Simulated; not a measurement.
Reactions of CH6OSSn (`SC[O][SnH3]`).

Gas-phase electronic energies from the program, PBE0-D4/def2-TZVP geometries. CCSD(T)/CBS adds triple-zeta CCSD(T) − MP2 to the extrapolated MP2 energy (def2 sets, frozen cores). This one scheme is used for every species. Functionals use def2-TZVPP. Elements past krypton have def2 core potentials. For Sn, Te outer-core shells are correlated without core-valence functions, which leaves a few kJ/mol of doubt a bond. Each species was taken in one conformer, which may not be the lowest.

| reaction | B2PLYP (eV) |
| --- | --- |
| `SC[O][SnH3]` + H₂Te → `SC[TeH]` + `[OH][SnH3]` | -0.29 |
| `SC[O][SnH3]` + `CSS` → `CS[S][SnH3]` + `OCS` | -0.24 |
| `SC[O][SnH3]` + `OCF` → `FC[O][SnH3]` + `OCS` | 0.12 |
| `SC[O][SnH3]` + `CO[SiH2]Cl` → `Cl[SiH2][O][SnH3]` + `COCS` | -0.33 |
| `SC[O][SnH3]` + `O[SiH2][SiH3]` → `[SiH3][SiH2][O][SnH3]` + `OCS` | -0.02 |
| `SC[O][SnH3]` + H₂ → `C[O][SnH3]` + H₂S | -0.52 |
| `SC[O][SnH3]` + H₂O → `OC[O][SnH3]` + H₂S | 0.20 |
| `SC[O][SnH3]` + `C=N` → `C=[N][SnH3]` + `OCS` | 0.45 |
| `SC[O][SnH3]` + `FCS` → `FC[S][SnH3]` + `OCS` | -0.20 |
| `SC[O][SnH3]` + `O=CO` → `O=C[O][SnH3]` + `OCS` | -0.11 |

Task: Give the CCSD(T)/CBS values in the same order. (Estimate.)

Result: Computed: -0.34, -0.27, 0.14, -0.33, -0.01, -0.44, 0.30, 0.49, -0.22, -0.11 eV.

Largest T1 diagnostic: 0.017, for `O=C[O][SnH3]`.

Wall times of runs on species here (2 to 12 atoms): PBE0-D4/def2-TZVPP single point (25 runs), 0.05 to 5.5 s each; PBE0-D4/def2-TZVP vibrational analysis (19 runs), 0.15 s to 2.7 min each. They ran on 2 to 4 threads of various AMD EPYC, Arm Neoverse and Intel Xeon processors (where recorded). Some hosts were shared with other jobs. The program was a development build.
